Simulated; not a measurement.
The same path of C2H5NSi (9 atoms, charge 0, multiplicity 1) was run 3 times with different band settings. The coordinate that changes most is the height of N1 over the plane of its neighbours.

Method: RKS PBE0-D4/def2-SVP.

Relaxed end points:

```xyz
9
Properties=species:S:1:pos:R:3
N 0.056 2.309 -0.805
C 0.022 1.052 -0.359
C -0.022 -0.089 0.084
Si -0.078 -1.781 0.741
H 0.972 2.733 -0.913
H -0.597 2.554 -1.541
H 1.310 -2.320 0.864
H -0.855 -2.668 -0.179
H -0.721 -1.836 2.090
```

```xyz
9
Properties=species:S:1:pos:R:3
N 0.164 2.180 -1.098
C 0.077 0.988 -0.504
C 0.007 -0.124 0.004
Si -0.087 -1.776 0.752
H 0.950 2.765 -0.839
H -0.701 2.692 -1.229
H 1.294 -2.309 0.958
H -0.835 -2.717 -0.137
H -0.780 -1.746 2.077
```

Common settings: climbing image yes; optimiser quadratic models (default); start path IDPP; force threshold 0.05 eV/Å; end points relaxed.

| run | movable images | spring | iteration limit |
| --- | --- | --- | --- |
| 1 | 9 | 5.0 eV/Å² | 43 |
| 2 | 2 | 5.0 eV/Å² | 60 |
| 3 | 9 | 50.0 eV/Å² | 60 |

Task: What does each run give, and how far can it be trusted?

Result: Run 1: converged after 4 iterations, highest image 0.015 eV above the first end. A vibrational analysis at the climbing image gives one clearly imaginary mode, 326i cm⁻¹: a first-order saddle point.
Run 2: converged after 5 iterations, highest image 0.015 eV above the first end. Another band between the same ends (9 images) ends at a top of the same energy, where a vibrational analysis finds 1 clearly imaginary mode. So few images can step over the top or miss a turn of the path.
Run 3: converged after 4 iterations, highest image 0.015 eV above the first end. Another band between the same ends (9 images) ends at a top of the same energy, where a vibrational analysis finds 1 clearly imaginary mode.

Wall-clock times: PBE0-D4/def2-SVP relaxation (2 runs, 9 atoms), 26 to 29 s each; PBE0-D4/def2-SVP vibrational analysis, 2.4 min; PBE0-D4/def2-SVP path search (3 runs, 9 atoms), 43 s to 3.3 min each. They ran on one thread of Intel Xeon at 2.7 GHz. Launch command: `dft run input.yaml --threads 1 --pin off --max-ram 2048MiB --backend cpu --events-out ev --progress --plain --runs-dir out`. This isn't a like-for-like benchmark. The hosts were shared, and the program was a development build.
